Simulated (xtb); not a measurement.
xtb input (GFN2-xTB):

```bash
xtb mol.xyz --gfn 2 --sp --chrg -1 --uhf 2
```
mol.xyz:
```
1

Rh     0.00000000     0.00000000     0.00000000
```

Output:

```
-----------------------------------------------------------
     |                   =====================                   |
     |                           x T B                           |
     |                   =====================                   |
     |                         S. Grimme                         |
     |          Mulliken Center for Theoretical Chemistry        |
     |                    University of Bonn                     |
      -----------------------------------------------------------

   xtb is free software: you can redistribute it and/or modify it under
   the terms of the GNU Lesser General Public License as published by
   the Free Software Foundation, either version 3 of the License, or
   (at your option) any later version.

   xtb is distributed in the hope that it will be useful,
   but WITHOUT ANY WARRANTY; without even the implied warranty of
   MERCHANTABILITY or FITNESS FOR A PARTICULAR PURPOSE.  See the
   GNU Lesser General Public License for more details.

   Cite this work as:
   * C. Bannwarth, E. Caldeweyher, S. Ehlert, A. Hansen, P. Pracht,
     J. Seibert, S. Spicher, S. Grimme, WIREs Comput. Mol. Sci., 2020, 11,
     e01493. DOI: 10.1002/wcms.1493

   for GFN2-xTB:
   * C. Bannwarth, S. Ehlert and S. Grimme., J. Chem. Theory Comput., 2019,
     15, 1652-1671. DOI: 10.1021/acs.jctc.8b01176
   for GFN1-xTB:
   * S. Grimme, C. Bannwarth, P. Shushkov, J. Chem. Theory Comput., 2017,
     13, 1989-2009. DOI: 10.1021/acs.jctc.7b00118
   for GFN0-xTB:
   * P. Pracht, E. Caldeweyher, S. Ehlert, S. Grimme, ChemRxiv, 2019, preprint.
     DOI: 10.26434/chemrxiv.8326202.v1
   for GFN-FF:
   * S. Spicher and S. Grimme, Angew. Chem. Int. Ed., 2020, 59, 15665-15673.
     DOI: 10.1002/anie.202004239

   for ALPB and GBSA implicit solvation:
   * S. Ehlert, M. Stahn, S. Spicher, S. Grimme, J. Chem. Theory Comput.,
     2021, 17, 4250-4261. DOI: 10.1021/acs.jctc.1c00471

   for ddCOSMO and CPCM-X implicit solvation:
   * M. Stahn, S. Ehlert, S. Grimme, J. Phys. Chem. A,
     2023, XX, XXXX-XXXX. DOI: 10.1021/acs.jpca.3c04382

   for DFT-D4:
   * E. Caldeweyher, C. Bannwarth and S. Grimme, J. Chem. Phys., 2017,
     147, 034112. DOI: 10.1063/1.4993215
   * E. Caldeweyher, S. Ehlert, A. Hansen, H. Neugebauer, S. Spicher,
     C. Bannwarth and S. Grimme, J. Chem. Phys., 2019, 150, 154122.
     DOI: 10.1063/1.5090222
   * E. Caldeweyher, J.-M. Mewes, S. Ehlert and S. Grimme, Phys. Chem. Chem. Phys.
     2020, 22, 8499-8512. DOI: 10.1039/D0CP00502A

   for sTDA-xTB:
   * S. Grimme and C. Bannwarth, J. Chem. Phys., 2016, 145, 054103.
     DOI: 10.1063/1.4959605

   in the mass-spec context:
   * V. Asgeirsson, C. Bauer and S. Grimme, Chem. Sci., 2017, 8, 4879.
[...]
  25     -3.8710953 -0.133227E-14  0.148E-03    0.11       0.1  T
  26     -3.8710953  0.444089E-15  0.114E-03    0.11       0.1  T
  27     -3.8710953  0.222045E-14  0.837E-04    0.11       0.1  T
  28     -3.8710953 -0.177636E-14  0.670E-04    0.11       0.1  T

   *** convergence criteria satisfied after 28 iterations ***

         #    Occupation            Energy/Eh            Energy/eV
      -------------------------------------------------------------
         1        1.8000            0.0366880               0.9983
         2        1.8000            0.0366880               0.9983
         3        1.8000            0.0366880               0.9983
         4        1.8000            0.0366880               0.9983
         5        1.8000            0.0366880               0.9983
         6        0.8054            0.2570072               6.9935 (HOMO)
         7        0.0649            0.2608914               7.0992 (LUMO)
         8        0.0649            0.2608914               7.0992
         9        0.0649            0.2608914               7.0992
      -------------------------------------------------------------
                  HL-Gap            0.0038842 Eh            0.1057 eV
             Fermi-level            0.1481807 Eh            4.0322 eV

 transition dipole moment (au) for excitation:           5           6
     X       Y       Z
   0.0000   0.0000   0.0000  total (au/Debye):    0.000   0.000
 dE (eV)             :    5.995
 oscillator strength :  0.00000E+00

 SCC (total)                   0 d,  0 h,  0 min,  0.033 sec
 SCC setup                      ...        0 min,  0.031 sec ( 94.314%)
 Dispersion                     ...        0 min,  0.000 sec (  0.057%)
 classical contributions        ...        0 min,  0.000 sec (  0.020%)
 integral evaluation            ...        0 min,  0.000 sec (  0.442%)
 iterations                     ...        0 min,  0.001 sec (  4.231%)
 molecular gradient             ...        0 min,  0.000 sec (  0.118%)
 printout                       ...        0 min,  0.000 sec (  0.787%)

         :::::::::::::::::::::::::::::::::::::::::::::::::::::
         ::                     SUMMARY                     ::
         :::::::::::::::::::::::::::::::::::::::::::::::::::::
         :: total energy              -3.871095299338 Eh    ::
         :: gradient norm              0.000000000000 Eh/a0 ::
         :: HOMO-LUMO gap              0.105695362171 eV    ::
         ::.................................................::
         :: SCC energy                -3.871095299338 Eh    ::
         :: -> isotropic ES            0.274737963400 Eh    ::
         :: -> anisotropic ES          0.000000000000 Eh    ::
         :: -> anisotropic XC          0.000000000000 Eh    ::
         :: -> dispersion              0.000000000000 Eh    ::
         :: repulsion energy           0.000000000000 Eh    ::
         :: add. restraining           0.000000000000 Eh    ::
         :: total charge              -0.999999999836 e     ::
         :::::::::::::::::::::::::::::::::::::::::::::::::::::

           -------------------------------------------------
          |                Property Printout                |
           -------------------------------------------------

    * Orbital Energies and Occupations

         #    Occupation            Energy/Eh            Energy/eV
      -------------------------------------------------------------
         1        1.8000            0.0366880               0.9983
Note: The following floating-point exceptions are signalling: IEEE_DENORMAL
normal termination of xtb
         2        1.8000            0.0366880               0.9983
         3        1.8000            0.0366880               0.9983
         4        1.8000            0.0366880               0.9983
         5        1.8000            0.0366880               0.9983
         6        0.8054            0.2570072               6.9935 (HOMO)
         7        0.0649            0.2608914               7.0992 (LUMO)
         8        0.0649            0.2608914               7.0992
         9        0.0649            0.2608914               7.0992
      -------------------------------------------------------------
                  HL-Gap            0.0038842 Eh            0.1057 eV
             Fermi-level            0.1481807 Eh            4.0322 eV

     #   Z          covCN         q      C6AA      α(0)
     1  45 Rh       0.000    -1.000   868.371    74.364

 Mol. C6AA /au·bohr⁶  :        868.370747
 Mol. C8AA /au·bohr⁸  :      83370.960285
 Mol. α(0) /au        :         74.364285

Wiberg/Mayer (AO) data.
largest (>0.10) Wiberg bond orders for each atom

 ---------------------------------------------------------------------------
     #   Z sym  total        # sym  WBO       # sym  WBO       # sym  WBO
 ---------------------------------------------------------------------------
     1  45 Rh   0.000
 ---------------------------------------------------------------------------

molecular dipole:
                 x           y           z       tot (Debye)
 q only:        0.000       0.000       0.000
   full:        0.000       0.000       0.000       0.000
molecular quadrupole (traceless):
                xx          xy          yy          xz          yz          zz
 q only:        0.000       0.000       0.000       0.000       0.000       0.000
  q+dip:        0.000       0.000       0.000       0.000       0.000       0.000
   full:       -0.000      -0.000       0.000      -0.000      -0.000      -0.000

           -------------------------------------------------
          | TOTAL ENERGY               -3.871095299338 Eh   |
          | GRADIENT NORM               0.000000000000 Eh/α |
          | HOMO-LUMO GAP               0.105695362171 eV   |
           -------------------------------------------------

------------------------------------------------------------------------
------------------------------------------------------------------------
 total:
 SCF:
```
